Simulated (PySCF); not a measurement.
H$_{3}$Cl$_{3}$OSiTi, charge +1, doublet, geometry from GFN2-xTB (such geometries of metal compounds can be far from the true shape) (the multiplicity is a formal guess), with bond 7-6 at 3.0 times its length.

PySCF was given this input:
```python
from pyscf import gto, scf, dft

mol = gto.Mole()
mol.atom = '''
    Ti   -0.17507707    0.17438403    0.15741319
    Cl    0.11630453    2.26937492   -0.07938371
    Cl   -0.03099157   -0.17969877    2.25076625
    Cl   -2.22030061   -0.16037105   -0.32312225
    O     0.91778940   -0.78452048   -0.77835391
    Si    1.87399804   -1.75400478   -1.64477986
    H     5.82130675   -1.77042273    0.49508111
    H     2.18141537   -0.99819699   -2.89930824
    H     1.19701530   -3.04473000   -1.79896425
'''
mol.basis = 'sto-3g'
mol.charge = 1
mol.spin = 1
mol.verbose = 5
mol.build()

mf = dft.UKS(mol)
mf.xc = 'b3lyp'
mf.kernel()
mo_i, mo_e, stable_i, stable_e = mf.stability(internal=True, external=False, return_status=True, nroots=6, tol=1e-6)
print('internally stable:', stable_i, ' externally stable:', stable_e)
if not stable_i:
    umf = mf.copy()
    umf.scf_summary = {}
    umf.kernel(umf.make_rdm1(mo_i, mf.mo_occ))
mf.analyze()
```

Question: Predict the <S^2> from B3LYP/STO-3G run with PySCF.

Answer: 0.750

Question: Give the number of basis functions at the level B3LYP/STO-3G.

Answer: 62

Question: Give the total energy at the level B3LYP/STO-3G.

Answer: -2568.3937 Eh

Question: What HOMO energy does B3LYP/STO-3G give?

Answer: -10.07 eV

These values belong to the state on which the SCF converged, which isn't shown to be the lowest.

Question: Roughly what does it cost on one core?

Answer: about 70 core-seconds (a rough figure).
